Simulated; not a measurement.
Consider the redistribution: `NPB[SiH3]` + `[CH3][Zn][F]` → `N[PH][Zn][F]` + `CB[SiH3]`.

Isolated molecules relaxed with PBE0-D4/def2-TZVP; ΔE leaves out vibrations. CCSD(T)/CBS adds triple-zeta CCSD(T) − MP2 to the extrapolated MP2 energy (def2 sets, frozen cores). Functionals use def2-TZVPP. Scalar relativity is left out up to krypton. Each species was taken in one conformer, which may not be the lowest.

`NPB[SiH3]`:

Z-matrix (Å, degrees):
```
Si
B 1 2.002
H 1 1.492 2 109.1
H 1 1.490 2 112.3 3 -118.9
H 1 1.491 2 112.6 3 119.2
P 2 1.797 1 116.1 3 -122.2
H 2 1.193 1 123.2 3 67.9
N 6 1.677 2 118.8 1 163.4
H 6 1.412 2 111.1 1 33.4
H 8 1.007 6 119.3 2 -69.9
H 8 1.006 6 117.2 2 148.2
```

`[CH3][Zn][F]`:

```xyz
6

C     0.416    0.586    0.177
Zn   -0.659   -0.928   -0.281
F    -1.645   -2.317   -0.701
H     0.881    0.440    1.154
H     1.204    0.730   -0.565
H    -0.196    1.489    0.215
```

`N[PH][Zn][F]`:

Cartesian coordinates in Å:
```
N 1.387 -0.395 -0.230
P -0.185 -0.600 -0.881
Zn -1.636 0.346 0.602
F -2.753 0.997 1.801
H 1.786 -1.247 0.131
H 1.613 0.393 0.353
H -0.212 0.505 -1.774
```

`CB[SiH3]`:

```xyz
10

C     1.087    0.867   -0.750
B     0.613   -0.292    0.163
Si   -1.313   -0.635    0.662
H     1.129    0.391   -1.747
H     2.102    1.220   -0.555
H     0.403    1.712   -0.849
H     1.431   -1.069    0.577
H    -1.695   -2.058    0.435
H    -2.290    0.229   -0.059
H    -1.464   -0.366    2.124
```

```tsv
level	ΔE (kcal/mol)
r2SCAN0-D4	1.0
CCSD/def2-SVP	0.3
```

(1) What does CCSD(T)/CBS give? (Estimate.)

Largest T1 diagnostic among the species: 0.017.

## Answers

(1) The calculation gave: +1.1 kcal/mol. The listed levels differ from it by -0.1, -0.8 kcal/mol.

From BLYP to BHLYP (50 % exact exchange), in def2-TZVPP and without D4, ΔE moves by −1.2 kcal/mol. In def2-TZVPP, CCSD(T) changes the Hartree–Fock value by +8.8 kcal/mol (the triples alone add +1.6 kcal/mol) and MP2 by +10.1 kcal/mol. Leaving LDA and LC-ωPBE aside and taking each functional with its dispersion term where it has one, the values, not all of them listed here, spread over 3.6 kcal/mol, from BHLYP-D4 to r2SCAN-D4. LDA lies +3.0 kcal/mol from PBE without D4.

Wall-clock times of runs on species here (6 to 11 atoms): CCSD(T)/def2-SVP single point (2 runs), 2.1 to 4.4 s each on 2 threads; BHLYP-D4/def2-TZVPP single point (4 runs), 0.95 to 5.5 s each on 2 to 4 threads; LC-wPBE/def2-TZVPP single point (3 runs), 1.1 to 4.1 s each on 2 to 4 threads; r2SCAN0-D4/def2-TZVPP single point (4 runs), 1.3 to 9 s each on 2 to 4 threads; PBE0-D4/def2-TZVP relaxation (4 runs), 5.5 s to 2.1 min each on 2 to 4 threads; CCSD(T)/def2-TZVPP single point (2 runs), 52 s to 9.9 min each on 2 threads. They ran on Arm Neoverse V1 or Intel Xeon 6975P-C (where recorded). Some hosts were shared, and the program was a development build.
